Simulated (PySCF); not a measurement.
## Frontier orbitals and the lowest excitations

C5H10O2Si.
Cartesian coordinates in Å at the GFN2-xTB level; atoms count from 1:
```xyz
18
C5H10O2Si angstrom
C      1.932    1.660    1.967
C      0.764    1.148    2.305
C     -0.081    0.291    1.415
O      0.545    0.055    0.180
Si     0.062   -0.699   -1.161
C     -1.269    0.237   -2.152
C     -0.688   -2.428   -0.753
O     -1.035   -2.741    0.361
H      2.503    2.272    2.643
H      2.357    1.474    0.995
H      0.328    1.327    3.279
H     -1.050    0.784    1.258
H     -0.278   -0.670    1.908
H      1.337   -0.851   -1.851
H     -0.961    1.266   -2.318
H     -2.226    0.263   -1.634
H     -1.438   -0.214   -3.125
H     -0.810   -3.168   -1.574
```

Level of theory: PySCF, TDDFT PBE0/def2-SVPD, vertical, gas phase, core orbitals frozen in the response.

Frontier orbitals with the atoms that hold most of them (Löwdin shares over 4%, at most four atoms; ? is withheld):

```csv
orbital,ε (eV),atoms
LUMO+2,0.56,"Si5 18%, C1 16%, C2 15%, C7 7%"
LUMO+1,0.37,"C1 23%, C2 23%, Si5 7%, C3 7%"
LUMO,-1.55,?
HOMO,-6.84,"O8 43%, C7 19%, Si5 10%, H18 9%"
HOMO-1,-7.46,?
HOMO-2,-8.55,"O4 41%, C6 14%, Si5 11%, C3 7%"
HOMO-3,-9.23,"O4 44%, C3 15%, C2 11%, H13 6%"
```

Question: Give the leading atoms of the LUMO.

Answer: C7 (bonded to O, Si and H) 42%; O8 (bonded to C) 35%; Si5 (bonded to 2 C, O and H) 9%; H18 (bonded to C) 6%.

Question: Which atoms hold the HOMO-1, and with what shares?

Answer: C1 (bonded to C and 2 H) 35%; C2 (bonded to 2 C and H) 32%; C3 (bonded to C, O and 2 H) 9%.

Question: The HOMO–LUMO gap is 5.28 eV. Where does the response calculation put the lowest singlet, and from which orbitals?

Answer: S1 is at 3.13 eV (f = 0.0013), 2.15 eV below the gap, made of HOMO→LUMO (95%). Without the coupling terms of the response equations the lowest excitation would equal the gap.

Question: One configuration dominates each of S1, S2 and S3. Which, and how do the shares of the two leading atoms of either orbital change from the occupied to the empty one?

Answer: 
- S1 (3.13 eV, f 0.0013), HOMO→LUMO (95%): O8 43% → 35%, C7 19% → 42%
- S2 (5.12 eV, f 0.0010), HOMO-1→LUMO (94%): C1 35% → at most 7%, C2 32% → at most 7%, C7 at most 4% → 42%, O8 at most 4% → 35%
- S3 (5.90 eV, f 0.020), HOMO-2→LUMO (95%): O4 41% → at most 7%, C6 14% → at most 7%, C7 at most 8% → 42%, O8 at most 8% → 35%

One conformer stands for the species.

The TDDFT PBE0/def2-SVPD run behind this (18 atoms in its input) took 1.8 min of wall time on one thread of Arm Neoverse N1, with a peak memory of 0.96 GiB. The host was shared, so the time is rough.
